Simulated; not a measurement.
C$_{4}$H$_{12}$N$_{2}$Sb, charge +1, singlet, at a GFN2-xTB geometry (core potentials on Sb); B3LYP/def2-SVP.

Input for the program:
Input:
```yaml
crystal:
  periodic: [false, false, false]
  atoms:
    - {symbol: Sb, position_ang: [-0.14650279, -0.09634215, 0.77214499]}
    - {symbol: N, position_ang: [-0.06896390, 1.56279240, -0.29011579]}
    - {symbol: C, position_ang: [-0.30634974, 1.71613243, -1.70596610]}
    - {symbol: C, position_ang: [0.16489784, 2.81966951, 0.39192350]}
    - {symbol: H, position_ang: [-1.05302182, 2.49861114, -1.86086738]}
    - {symbol: H, position_ang: [0.60193205, 2.01726531, -2.23426893]}
    - {symbol: H, position_ang: [-0.68699595, 0.79030343, -2.12997195]}
    - {symbol: H, position_ang: [1.08527856, 3.28091522, 0.02455244]}
    - {symbol: H, position_ang: [-0.65846276, 3.51339165, 0.20895256]}
    - {symbol: H, position_ang: [0.26260304, 2.66062157, 1.46624827]}
    - {symbol: N, position_ang: [0.23929888, -1.45077788, -0.60763710]}
    - {symbol: C, position_ang: [-0.16808084, -2.82176269, -0.37514750]}
    - {symbol: C, position_ang: [0.97826072, -1.27427496, -1.83535019]}
    - {symbol: H, position_ang: [-0.87210739, -3.14073106, -1.14807412]}
    - {symbol: H, position_ang: [0.69616818, -3.48859607, -0.40767951]}
    - {symbol: H, position_ang: [-0.65393944, -2.91796951, 0.59629572]}
    - {symbol: H, position_ang: [1.76493897, -2.03044509, -1.89130198]}
    - {symbol: H, position_ang: [0.33636957, -1.40022586, -2.71106293]}
    - {symbol: H, position_ang: [1.44416626, -0.29237831, -1.86070476]}
basis:
  gaussian:
    orbitals: def2-SVP
hamiltonian:
  xc: b3lyp
total_charge: 1
```

Question: Predict the main parts of the log of this run.

Answer: 
```
Functional definition: B3LYP
2027 factors; their error is unknown
mean field evaluation 1: about -13822.9583 eV, gradient 1.0e2 eV
mean field evaluation 2: about -13724.5057 eV, gradient 2.0e2 eV
mean field evaluation 4: about -13850.2178 eV, gradient 2.1e1 eV
mean field evaluation 8: about -13851.1508 eV, gradient 2.9e-1 eV
mean field evaluation 16: about -13851.1988 eV, gradient 5.4e-5 eV
mean field -13851.19880526 eV, -509.0221674136 hartree, gradient 7.2e-5 eV, S^2 0.000000; 0 other end points of the search recorded, 0 dependent functions left out
reference -13851.19911911 eV, -509.0221789472 hartree; 36, 36 occupied and 134, 134 virtual orbitals, 2027 factors
Total energy: -13851.19911911 eV, -509.0221789472 hartree
```
